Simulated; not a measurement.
Tb4+, configuration [Kr] 4d10 4f7 5s2 5p5 6p1 (not the ground configuration).

Method: scalar-relativistic Kohn-Sham, LDA (Slater exchange, Perdew-Wang correlation), spin-polarised, spherical densities, finite nucleus; open shells are filled with parallel spins first (spin-orbit coupling, left out, can overturn this in heavy ions); Fermi nuclear charge, rms radius 5.06 fm; computed with a radial shooting solver on a logarithmic mesh with Libxc functionals.

Energy parts (eV):
part                      energy
total                 -318261.06
kinetic                342422.77
electron-nucleus      -774331.15
Hartree                120349.32
exchange-correlation    -6702.01

Orbitals (lengths in bohr, moments of r in powers of bohr; <r^-3> diverges for s and p1/2; r(max) is where P^2 peaks; r(90%) holds 90 % of the orbital's charge):
| orbital | occ. | eigenvalue (eV) | r(max) | <r^-3> | r(90%) |
|---|---|---|---|---|---|
| 1s up | 1 | -51863.69 | 0.01366 | - | 0.0390 |
| 1s down | 1 | -51863.58 | 0.01366 | - | 0.0390 |
| 2s up | 1 | -8649.964 | 0.07757 | - | 0.142 |
| 2s down | 1 | -8649.773 | 0.07757 | - | 0.142 |
| 2p up | 3 | -7697.331 | 0.06281 | 12090 | 0.132 |
| 2p down | 3 | -7697.149 | 0.06281 | 12090 | 0.132 |
| 3s up | 1 | -1968.277 | 0.2201 | - | 0.352 |
| 3s down | 1 | -1965.091 | 0.2200 | - | 0.351 |
| 3p up | 3 | -1674.386 | 0.2160 | 2549 | 0.357 |
| 3p down | 3 | -1671.216 | 0.2159 | 2556 | 0.356 |
| 3d up | 5 | -1289.895 | 0.1764 | 342.8 | 0.338 |
| 3d down | 5 | -1287.404 | 0.1763 | 343.7 | 0.337 |
| 4s up | 1 | -441.0761 | 0.5044 | - | 0.776 |
| 4s down | 1 | -434.3312 | 0.5042 | - | 0.776 |
| 4p up | 3 | -343.8874 | 0.5263 | 578.1 | 0.831 |
| 4p down | 3 | -337.2273 | 0.5262 | 576.6 | 0.832 |
| 4d up | 5 | -210.2832 | 0.5450 | 65.48 | 0.927 |
| 4d down | 5 | -203.7415 | 0.5450 | 65.18 | 0.929 |
| 5s up | 1 | -101.3336 | 1.145 | - | 1.78 |
| 5s down | 1 | -97.2899 | 1.154 | - | 1.81 |
| 5p up | 3 | -75.6280 | 1.276 | 95.42 | 2.04 |
| 5p down | 2 | -72.2429 | 1.291 | 90.66 | 2.07 |
| 4f up | 7 | -64.1512 | 0.5411 | 9.723 | 1.27 |
| 4f down | 0 | -57.9835 | 0.5435 | 9.489 | 1.31 |
| 5d up | 0 | -43.2996 | 1.599 | 7.372 | 2.72 |
| 5d down | 0 | -40.9495 | 1.635 | 6.853 | 2.77 |
| 6s up | 0 | -36.3318 | 2.576 | - | 3.82 |
| 6s down | 0 | -34.5412 | 2.599 | - | 3.88 |
| 6p up | 1 | -29.2784 | 2.968 | 21.17 | 4.37 |
| 6p down | 0 | -27.6057 | 3.014 | 20.44 | 4.48 |
| 5f up | 0 | -19.6854 | 2.910 | 0.5607 | 4.77 |
| 5f down | 0 | -18.2574 | 2.998 | 0.5464 | 5.00 |
| 7p up | 0 | -15.2252 | 5.521 | 8.917 | 7.56 |
| 7p down | 0 | -14.6608 | 5.696 | 8.338 | 7.80 |

The highest occupied level is 6p up at -29.278 eV. The configuration is held as typed, so some empty levels lie below it. The spin density at the nucleus is -3.04 e/bohr^3 (1s -0.66, 2s -1.64, 3s -17.97, 4s 3.29, 5s 13.95). Spin moment in Bohr magnetons: 9.

The calculation behind this took 0.26 s of wall time on one thread (processor not recorded).
